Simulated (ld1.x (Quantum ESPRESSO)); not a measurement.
**americium (Am) TM: all-electron and pseudo phase curves**

ld1.x (Quantum ESPRESSO) 7.5 input, shortened:

```
&input
   title='Am', zed=95., rel=1, dft='PZ', iswitch=3,
   config='[Rn] 5f6 6d0 7s0 7p0'
 /
 &inputp
   pseudotype=2, tm=.true., lloc=-2, rcloc=1.35,
   nlcc=.true., rcore=1.10
 /
4
7S  1  0   0.00   0.00  2.70  2.70  0.0
7P  2  1   0.00   0.00  3.40  3.40  0.0
6D  3  2   0.00   0.00  2.90  2.90  0.0
5F  4  3   6.00   0.00  1.65  1.65  0.0
 &test
   configts(1)='5f6 6d0 7s0 7p0'
 /
```

The phase is arctan(r·u′/u) with u = r·R(r), unwrapped; energies in Ry, scanned from -4 to 5 Ry. A pole is an energy at which the radial function vanishes at the test radius. The pseudo phase is shifted by a multiple of π to meet the all-electron one at the reference energy, and phase errors are pseudo minus all-electron; the curves can meet again beyond the range given. Levels narrower than the energy grid can be missing from the lists of poles.

Q: For each channel, where are the poles, and over which energies does the pseudopotential scatter like the atom?

A:

```json
{"channel": "s", "radius (bohr)": "3.68", "reference energy (Ry)": "-1.69", "poles, all-electron": "-0.92, 3.95", "poles, pseudo": "-1.36, -0.76, 4.15", "unbroken range about the reference energy with phases within 0.05 rad": "below -1.4", "phase error 1 Ry above the reference energy (rad)": "-3.110"}
{"channel": "p", "radius (bohr)": "3.68", "reference energy (Ry)": "-1.20", "poles, all-electron": "-3.57, 0.29", "poles, pseudo": "-0.34, 1.43", "unbroken range about the reference energy with phases within 0.05 rad": "-3.4 to -0.7", "phase error 1 Ry above the reference energy (rad)": "-0.210"}
{"channel": "d", "radius (bohr)": "3.68", "reference energy (Ry)": "-1.70", "poles, all-electron": "-1.45, 2.18", "poles, pseudo": "-1.45, 1.67, 4.64", "unbroken range about the reference energy with phases within 0.05 rad": "below -0.3", "phase error 1 Ry above the reference energy (rad)": "-0.008"}
{"channel": "f", "radius (bohr)": "3.68", "reference energy (Ry)": "-2.19", "poles, all-electron": "-2.17, 0.76, 4.96", "poles, pseudo": "-2.17, 0.78", "unbroken range about the reference energy with phases within 0.05 rad": "below 2.2", "phase error 1 Ry above the reference energy (rad)": "+0.001"}
```

Note: ghost states, extra bound levels that the all-electron valence spectrum of the same l lacks: s at -154.7 eV, p at -97.5 eV, s at -18.0 eV. A true bound ghost makes a file unfit for plane-wave use.

Phases in the p channel:

| E (Ry) | all-electron | pseudo |
| --- | --- | --- |
| -4.00 | 1.367 | -1.752 |
| -3.76 | 1.306 | -1.762 |
| -3.52 | -1.667 | -1.774 |
| -3.28 | -1.750 | -1.788 |
| -3.04 | -1.780 | -1.806 |
| -2.80 | -1.806 | -1.829 |
| -2.56 | -1.837 | -1.858 |
| -2.32 | -1.879 | -1.899 |
| -2.08 | -1.938 | -1.959 |
| -1.84 | -2.036 | -2.058 |
| -1.60 | -2.227 | -2.247 |
| -1.36 | -2.692 | -2.702 |
| -1.12 | -3.621 | -3.625 |
| -0.88 | -4.211 | -4.244 |
| -0.64 | -4.445 | -4.508 |
| -0.40 | -4.561 | -4.671 |
| -0.16 | -4.631 | -4.881 |
| 0.08 | -4.679 | -6.311 |
| 0.32 | -4.717 | -7.542 |
| 0.56 | -4.749 | -7.699 |
| 0.80 | -4.779 | -7.766 |
| 1.04 | -4.809 | -7.807 |
| 1.28 | -4.842 | -7.838 |
| 1.52 | -4.882 | -7.863 |
| 1.76 | -4.936 | -7.886 |
| 2.00 | -5.018 | -7.908 |
| 2.24 | -5.168 | -7.931 |
| 2.48 | -5.519 | -7.956 |
| 2.72 | -6.414 | -7.986 |
| 2.96 | -7.187 | -8.025 |
| 3.20 | -7.474 | -8.081 |
| 3.44 | -7.602 | -8.174 |
| 3.68 | -7.673 | -8.364 |
| 3.92 | -7.720 | -8.906 |
| 4.16 | -7.753 | -10.018 |
| 4.40 | -7.778 | -10.531 |
| 4.64 | -7.798 | -10.713 |
| 4.88 | -7.815 | -10.802 |

The phases are scanned on a grid, which can step over a narrow ghost, so a range of agreement may be shorter than given.

Run time: the run behind this took 3.3 s of wall time on one thread (processor not recorded).
